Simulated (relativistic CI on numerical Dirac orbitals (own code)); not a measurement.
# Inner-shell lines of Pa77+

Method of calculation: Dirac-Coulomb-Breit CI, separate exchange-only KLI orbitals for each configuration, a model potential for QED, valence Slater integrals scaled by 0.9 (own radial code, finite nucleus).

Configurations in the expansion (outside the closed core 1s2 2s2): 2p⁶3s²3p², 2p⁵3s²3p²3d, 2p⁵3s²3p²4s, 2p⁵3s²3p²4d, 2p⁵3s3p³4s, 2p⁶3s3p³. Levels of other configurations are missing.

The table holds the strongest lines. The upper levels have an inner-shell vacancy. Auger decay, open to those above the ionisation limit, is not computed, and radiative decays to configurations outside the model are missing too. Absolute energies can be off by a few tenths of a per cent, and at this charge the scaling can make term splittings too narrow, so close lines can change order. LS names give the leading component, which can be well under half, for lower levels too. Brackets number the levels in order of energy.

```tsv
E (eV)	Upper	Lower	A (s⁻¹)	gA (s⁻¹)
14101.5	2p⁵3s²3p²3d ³D°3 [104]	2p⁶3s²3p² ³P2 [6]	2.18e+15	1.53e+16
14104.3	2p⁵3s²3p²3d ³P°2 [66]	2p⁶3s²3p² ³P1 [2]	2.63e+15	1.32e+16
14113.0	2p⁵3s²3p²3d ³D°1 [23]	2p⁶3s²3p² ³P0 [1]	6.33e+15	1.90e+16
14121.6	2p⁵3s²3p²3d ¹F°3 [72]	2p⁶3s²3p² ¹D2 [3]	4.15e+15	2.91e+16
14124.4	2p⁵3s²3p²3d ³P°2 [70]	2p⁶3s²3p² ³P1 [2]	2.58e+15	1.29e+16
14125.2	2p⁵3s²3p²3d ³D°3 [110]	2p⁶3s²3p² ³P2 [6]	2.43e+15	1.70e+16
14126.0	2p⁵3s²3p²3d ¹D°2 [74]	2p⁶3s²3p² ¹D2 [3]	5.55e+15	2.77e+16
14127.1	2p⁵3s²3p²3d ³D°1 [71]	2p⁶3s²3p² ³P1 [2]	5.40e+15	1.62e+16
14128.2	2p⁵3s²3p²3d ¹P°1 [75]	2p⁶3s²3p² ¹D2 [3]	5.56e+15	1.67e+16
14129.8	2p⁵3s²3p²3d ¹P°1 [115]	2p⁶3s²3p² ¹S0 [7]	5.94e+15	1.78e+16
14136.6	2p⁵3s²3p²3d ³P°2 [112]	2p⁶3s²3p² ³P2 [6]	5.71e+15	2.85e+16
14140.7	2p⁵3s²3p²3d ³P°1 [113]	2p⁶3s²3p² ³P2 [6]	5.63e+15	1.69e+16
17537.1	2p⁵3s²3p²3d ³G°3 [139]	2p⁶3s²3p² ¹D2 [3]	3.03e+15	2.12e+16
17543.7	2p⁵3s²3p²3d ³D°1 [119]	2p⁶3s²3p² ³P0 [1]	4.11e+15	1.23e+16
17560.2	2p⁵3s²3p²3d ³F°2 [249]	2p⁶3s²3p² ³P2 [6]	3.15e+15	1.58e+16
17560.8	2p⁵3s²3p²3d ³P°1 [250]	2p⁶3s²3p² ³P2 [6]	3.81e+15	1.14e+16
17562.8	2p⁵3s²3p²3d ³P°1 [141]	2p⁶3s²3p² ¹D2 [3]	3.91e+15	1.17e+16
17565.9	2p⁵3s²3p²3d ³D°3 [251]	2p⁶3s²3p² ³P2 [6]	4.08e+15	2.86e+16
17566.1	2p⁵3s²3p²3d ³D°1 [253]	2p⁶3s²3p² ¹S0 [7]	3.84e+15	1.15e+16
21978.2	2p⁵3s²3p²4d ³D°3 [455]	2p⁶3s²3p² ³P2 [6]	1.53e+15	1.07e+16
```

Run time: the run behind this took 1.6 s on one thread (processor not recorded).
